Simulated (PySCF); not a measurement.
# Two-component Hartree-Fock for Pu⁸²⁺ (plutonium, charge +82)

Start: [Ne] 3s2. Calculated with PySCF 2.14 in an even-tempered Gaussian basis (17 s from 35 bohr⁻², ratio 2.4; 15 p from 45 bohr⁻², ratio 2.4; 4 d from 140 bohr⁻², ratio 2.6; 4 f from 220 bohr⁻², ratio 2.6): generalised Hartree-Fock with the X2C-1e Hamiltonian and a Gaussian nucleus; one run each with spin-orbit coupling (SO) switched off, then screened by Boettger's factors.

| spinor shell | electrons | ε, spin-free (eV) | ε, screened SO (eV) | weight of nominal j (screened SO) | rms radius, screened SO (bohr) |
| --- | --- | --- | --- | --- | --- |
| 1s1/2 | 2 | -130936.4 | -130869.5 | 1.000 | 0.0148 |
| 2s1/2 | 2 | -31185.4 | -31168.6 | 1.000 | 0.0590 |
| 2p1/2 | 2 | -27177.2 | -30427.7 | 1.000 | 0.0493 |
| 3s1/2 | 2 | -12676.8 | -12673.7 | 1.000 | 0.143 |

Problem. Where does 2p3/2 lie, and what is the 2p spin-orbit splitting (screened SO)?

Solution. At -26052.5 eV, 4375.2 eV above 2p1/2.

```csv
quantity,spin-free,screened SO
E (hartree),-19958.65641,-20034.72205
M_J,0,0
⟨J²⟩,0.000,0.000
⟨L²⟩,0.000,0.107
⟨S²⟩,0.000,0.107
```

Breit and QED terms are absent; they matter most for the inner s and p1/2 levels.

Densities and radii are taken from the X2C orbitals without a picture-change correction, which distorts them close to the nucleus.

Without spin-orbit coupling the j labels of p, d and f shells carry no meaning; the spin-free column gives the mean over the occupied spinors of each nl shell.
